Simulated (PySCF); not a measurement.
A species of formula C9H9N has this rotational fingerprint, computed with PBE0/pcSseg-1 in PySCF (dipole) on a GFN2-xTB geometry, gas phase:

| Item | Value |
| --- | --- |
| Rotational constants | A = 7715, B = 298.5, C = 289.5 MHz |
| Dipole components | \|μa\| = 6.88 D, \|μb\| = 1.07 D, \|μc\| = 0.00 D |
| Inertial defect | -12.57 u·Å² |
| κ | -1.00 |

Task: Which candidate fits, each taken in the one conformer that was computed?
A. `[CH3:1][CH2:2][CH2:3][CH2:4][C:5]#[C:6][C:7]#[C:8][C:9]#[N:10]` with C1–C2–C3–C4 180°, C2–C3–C4–C5 180°
B. `[CH:1]#[C:2]/[C:3]([C:4]#[N:5])=[CH:6]/[CH2:7][C:8](=[CH2:9])[CH3:10]` with C3–C6–C7–C8 -115°, C6–C7–C8–C9 -100°
C. `CC1=CC=C2C=CC=CN12`
D. `[CH2:1]=[C:2]=[C:3]([CH3:4])[c:5]1[cH:6][cH:7][n:8][cH:9][cH:10]1` with C2–C3–C5–C6 0°
E. `[CH:1]#[C:2]/[C:3]([C:4]#[N:5])=[CH:6]\[CH2:7][C:8](=[CH2:9])[CH3:10]` with C3–C6–C7–C8 111°, C6–C7–C8–C9 100°

Result: A. It is CCCCC#CC#CC#N, a near-prolate asymmetric top, point group Cs. The candidates at the same level (rigid rotor, commonest isotopes):

```csv
SMILES,A (MHz),B (MHz),C (MHz),μa (D),μb (D),μc (D),Δ (u·Å²),point group,rotor
C=C=C(C)c1ccncc1,2757,943.3,709.3,2.92,0.65,0.00,-6.54,Cs,asymmetric top
C#C/C(C#N)=C\CC(=C)C,2106,791.0,659.3,3.84,2.24,1.07,-112.31,C1,asymmetric top
Cc1ccc2ccccn12,2658,1356,903.2,0.08,1.30,0.00,-3.15,Cs,asymmetric top
C#C/C(C#N)=C/CC(=C)C,2177,769.8,652.4,1.64,3.39,0.04,-114.04,C1,asymmetric top
CCCCC#CC#CC#N,7715,298.5,289.5,6.88,1.07,0.00,-12.57,Cs,near-prolate asymmetric top
```

`C#C/C(C#N)=C/CC(=C)C` has B 158 % too high; `C=C=C(C)c1ccncc1` has B 216 % too high; `Cc1ccc2ccccn12` has B 354 % too high; `C#C/C(C#N)=C\CC(=C)C` has B 165 % too high. In the right answer the mirror of this Cs structure is the ab plane, so μc vanishes by symmetry. No structure here is proved a minimum.

Run times: 5 timed runs behind this (PBE0/pcSseg-1 NMR shielding; inputs of 19 atoms) took 36 to 84 s of wall time each (median 40 s), on one thread of Arm Neoverse N1 (where recorded). Some hosts were shared with other jobs.
